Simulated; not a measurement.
The geometry has Th symmetry (within 0.05 Å) and had no frequency check at the DFT level, so a distortion to lower symmetry isn't ruled out.

Species: (CH3GeO1.5)8 cube (charge 0, multiplicity 1).

Level of theory: PBE0-D3(BJ)/def2-SVP // PBE-D3(BJ)/def2-SVP.

Input:
```yaml
crystal:
  periodic: [false, false, false]
  atoms:
    - { symbol: Ge, position_ang: [2.340547, 0.000219, 1.654759] }
    - { symbol: Ge, position_ang: [-0.000257, 2.340799, 1.655227] }
    - { symbol: Ge, position_ang: [-2.340654, 0.000238, 1.655279] }
    - { symbol: Ge, position_ang: [-0.000149, -2.34046, 1.654815] }
    - { symbol: Ge, position_ang: [2.340601, 0.000232, -1.65483] }
    - { symbol: Ge, position_ang: [-0.000158, 2.340752, -1.655426] }
    - { symbol: Ge, position_ang: [-2.340709, 0.000143, -1.655368] }
    - { symbol: Ge, position_ang: [-0.000244, -2.34054, -1.654782] }
    - { symbol: O, position_ang: [1.165892, 1.166132, 2.319677] }
    - { symbol: O, position_ang: [1.640152, -1.640088, 1.647807] }
    - { symbol: O, position_ang: [2.807063, 0.475032, -0.000029] }
    - { symbol: O, position_ang: [-1.6408, 1.640842, 1.650247] }
    - { symbol: O, position_ang: [0.473527, 2.806234, -0.000083] }
    - { symbol: O, position_ang: [-1.16598, -1.16583, 2.319898] }
    - { symbol: O, position_ang: [-2.806028, -0.473666, -0.000018] }
    - { symbol: O, position_ang: [-0.475106, -2.806859, 0.000047] }
    - { symbol: O, position_ang: [1.166203, 1.166309, -2.319927] }
    - { symbol: O, position_ang: [1.639969, -1.639958, -1.647731] }
    - { symbol: O, position_ang: [-1.640632, 1.640616, -1.650452] }
    - { symbol: O, position_ang: [-1.166281, -1.166168, -2.320002] }
    - { symbol: C, position_ang: [3.922551, -0.000566, 2.774431] }
    - { symbol: H, position_ang: [4.567742, -0.854603, 2.496299] }
    - { symbol: H, position_ang: [3.620814, -0.093247, 3.834325] }
    - { symbol: H, position_ang: [4.47576, 0.945687, 2.627531] }
    - { symbol: C, position_ang: [0.000706, 3.92363, 2.773741] }
    - { symbol: H, position_ang: [-0.091872, 3.623091, 3.833992] }
    - { symbol: H, position_ang: [-0.852778, 4.569419, 2.495255] }
    - { symbol: H, position_ang: [0.947452, 4.475758, 2.625888] }
    - { symbol: C, position_ang: [-3.923583, -0.00071, 2.77365] }
    - { symbol: H, position_ang: [-4.475901, -0.947292, 2.625479] }
    - { symbol: H, position_ang: [-4.569136, 0.852983, 2.495265] }
    - { symbol: H, position_ang: [-3.623177, 0.09154, 3.833966] }
    - { symbol: C, position_ang: [0.000583, -3.922583, 2.774334] }
    - { symbol: H, position_ang: [-0.945756, -4.475677, 2.627489] }
    - { symbol: H, position_ang: [0.093439, -3.621003, 3.83427] }
    - { symbol: H, position_ang: [0.854515, -4.567848, 2.495992] }
    - { symbol: C, position_ang: [3.922705, -0.000817, -2.774373] }
    - { symbol: H, position_ang: [4.56781, -0.854843, -2.495971] }
    - { symbol: H, position_ang: [4.475978, 0.945433, -2.627653] }
    - { symbol: H, position_ang: [3.621061, -0.093722, -3.834282] }
    - { symbol: C, position_ang: [0.000541, 3.923635, -2.773855] }
    - { symbol: H, position_ang: [-0.853204, 4.569116, -2.495485] }
    - { symbol: H, position_ang: [-0.091712, 3.623162, -3.834144] }
    - { symbol: H, position_ang: [0.947076, 4.476041, -2.625742] }
    - { symbol: C, position_ang: [-3.923734, -0.000553, -2.773606] }
    - { symbol: H, position_ang: [-4.476122, -0.947113, -2.625481] }
    - { symbol: H, position_ang: [-3.623388, 0.091772, -3.833936] }
    - { symbol: H, position_ang: [-4.569204, 0.85317, -2.495108] }
    - { symbol: C, position_ang: [0.000804, -3.922754, -2.774174] }
    - { symbol: H, position_ang: [0.09378, -3.621242, -3.834117] }
    - { symbol: H, position_ang: [-0.945484, -4.475961, -2.627437] }
    - { symbol: H, position_ang: [0.854776, -4.567882, -2.495655] }
basis:
  gaussian: { orbitals: def2-svp }
hamiltonian:
  xc: pbe0
  dispersion: d3bj
output:
  orbitals: { seedname: orb }
  forces: true
scf:
  lower_state_search: light
magnetization:
  spin_polarized: false
```

Output:

```
Functional definition: PBE0
6488 factors; integrals over basis functions are off by at most 1.1e-3 eV
mean field evaluation 1: about -485181.3011 eV, gradient 1.8e2 eV
mean field evaluation 2: about -485126.5698 eV, gradient 2.5e2 eV
mean field evaluation 4: about -485243.2834 eV, gradient 7.0e0 eV
mean field evaluation 8: about -485243.9709 eV, gradient 4.0e-1 eV
mean field evaluation 16: about -485243.9710 eV, gradient 1.0e-3 eV
mean field -485243.97103478 eV, -17832.3870253514 hartree, gradient 6.3e-5 eV, S^2 0.000000; 0 other end points of the search recorded, 0 dependent functions left out
reference -485243.97111227 eV, -17832.3870281991 hartree; 212, 212 occupied and 444, 444 virtual orbitals, 6488 factors
Total energy: -485245.97289202 eV, -17832.4605922479 hartree
Atom 0 at     2.340547     0.000219     1.654759 Å, force    -0.034155    -0.000165    -0.024135 eV/Å
Atom 1 at    -0.000257     2.340799     1.655227 Å, force     0.000153    -0.034264    -0.024117 eV/Å
Atom 2 at    -2.340654     0.000238     1.655279 Å, force     0.034159    -0.000014    -0.023865 eV/Å
Atom 3 at    -0.000149    -2.340460     1.654815 Å, force     0.000098     0.033648    -0.023850 eV/Å
Atom 4 at     2.340601     0.000232    -1.654830 Å, force    -0.033937    -0.000096     0.024187 eV/Å
Atom 5 at    -0.000158     2.340752    -1.655426 Å, force    -0.000115    -0.034161     0.024414 eV/Å
Atom 6 at    -2.340709     0.000143    -1.655368 Å, force     0.033781    -0.000337     0.024143 eV/Å
Atom 7 at    -0.000244    -2.340540    -1.654782 Å, force     0.000142     0.033740     0.024133 eV/Å
Atom 8 at     1.165892     1.166132     2.319677 Å, force    -0.057297    -0.057553    -0.577494 eV/Å
Atom 9 at     1.640152    -1.640088     1.647807 Å, force    -0.408146     0.408370    -0.080332 eV/Å
Atom 10 at     2.807063     0.475032    -0.000029 Å, force    -0.466952    -0.351102     0.000095 eV/Å
Atom 11 at    -1.640800     1.640842     1.650247 Å, force     0.408574    -0.408978    -0.082843 eV/Å
Atom 12 at     0.473527     2.806234    -0.000083 Å, force    -0.350463    -0.465734    -0.000382 eV/Å
Atom 13 at    -1.165980    -1.165830     2.319898 Å, force     0.057097     0.057790    -0.577824 eV/Å
Atom 14 at    -2.806028    -0.473666    -0.000018 Å, force     0.465860     0.350727    -0.000134 eV/Å
Atom 15 at    -0.475106    -2.806859     0.000047 Å, force     0.351281     0.466905    -0.000354 eV/Å
Atom 16 at     1.166203     1.166309    -2.319927 Å, force    -0.057870    -0.057676     0.577772 eV/Å
Atom 17 at     1.639969    -1.639958    -1.647731 Å, force    -0.408133     0.408154     0.079989 eV/Å
Atom 18 at    -1.640632     1.640616    -1.650452 Å, force     0.408962    -0.408359     0.082897 eV/Å
Atom 19 at    -1.166281    -1.166168    -2.320002 Å, force     0.057669     0.057850     0.577911 eV/Å
Atom 20 at     3.922551    -0.000566     2.774431 Å, force    -0.070695     0.000509    -0.049755 eV/Å
Atom 21 at     4.567742    -0.854603     2.496299 Å, force    -0.149612     0.203343     0.068588 eV/Å
Atom 22 at     3.620814    -0.093247     3.834325 Å, force     0.075977     0.021839    -0.249228 eV/Å
Atom 23 at     4.475760     0.945687     2.627531 Å, force    -0.127837    -0.225112     0.037943 eV/Å
Atom 24 at     0.000706     3.923630     2.773741 Å, force    -0.000053    -0.070329    -0.050006 eV/Å
Atom 25 at    -0.091872     3.623091     3.833992 Å, force     0.021821     0.075294    -0.249897 eV/Å
Atom 26 at    -0.852778     4.569419     2.495255 Å, force     0.203416    -0.149842     0.068948 eV/Å
Atom 27 at     0.947452     4.475758     2.625888 Å, force    -0.225421    -0.127579     0.038348 eV/Å
Atom 28 at    -3.923583    -0.000710     2.773650 Å, force     0.070345     0.000162    -0.050029 eV/Å
Atom 29 at    -4.475901    -0.947292     2.625479 Å, force     0.127611     0.225286     0.038400 eV/Å
Atom 30 at    -4.569136     0.852983     2.495265 Å, force     0.149641    -0.203411     0.069033 eV/Å
Atom 31 at    -3.623177     0.091540     3.833966 Å, force    -0.075219    -0.021696    -0.249923 eV/Å
Atom 32 at     0.000583    -3.922583     2.774334 Å, force    -0.000135     0.070448    -0.049586 eV/Å
Atom 33 at    -0.945756    -4.475677     2.627489 Å, force     0.225348     0.128023     0.037900 eV/Å
Atom 34 at     0.093439    -3.621003     3.834270 Å, force    -0.021874    -0.076014    -0.249644 eV/Å
Atom 35 at     0.854515    -4.567848     2.495992 Å, force    -0.203666     0.149849     0.068851 eV/Å
Atom 36 at     3.922705    -0.000817    -2.774373 Å, force    -0.070655     0.000156     0.049605 eV/Å
Atom 37 at     4.567810    -0.854843    -2.495971 Å, force    -0.149663     0.203572    -0.068849 eV/Å
Atom 38 at     4.475978     0.945433    -2.627653 Å, force    -0.128090    -0.225254    -0.037767 eV/Å
Atom 39 at     3.621061    -0.093722    -3.834282 Å, force     0.076042     0.021858     0.249469 eV/Å
Atom 40 at     0.000541     3.923635    -2.773855 Å, force     0.000071    -0.070472     0.050164 eV/Å
Atom 41 at    -0.853204     4.569116    -2.495485 Å, force     0.203307    -0.149593    -0.068889 eV/Å
Atom 42 at    -0.091712     3.623162    -3.834144 Å, force     0.021709     0.075175     0.249671 eV/Å
Atom 43 at     0.947076     4.476041    -2.625742 Å, force    -0.225194    -0.127476    -0.038429 eV/Å
Atom 44 at    -3.923734    -0.000553    -2.773606 Å, force     0.070277    -0.000202     0.049904 eV/Å
Atom 45 at    -4.476122    -0.947113    -2.625481 Å, force     0.127766     0.225568    -0.038481 eV/Å
Atom 46 at    -3.623388     0.091772    -3.833936 Å, force    -0.075292    -0.021765     0.249990 eV/Å
Atom 47 at    -4.569204     0.853170    -2.495108 Å, force     0.149770    -0.203492    -0.068996 eV/Å
Atom 48 at     0.000804    -3.922754    -2.774174 Å, force    -0.000244     0.070596     0.049557 eV/Å
Atom 49 at     0.093780    -3.621242    -3.834117 Å, force    -0.021887    -0.075993     0.249578 eV/Å
Atom 50 at    -0.945484    -4.475961    -2.627437 Å, force     0.225294     0.128079    -0.037814 eV/Å
Atom 51 at     0.854776    -4.567882    -2.495655 Å, force    -0.203563     0.149725    -0.068868 eV/Å
Dipole moment:     0.000153    -0.000063    -0.000022 e Å
```
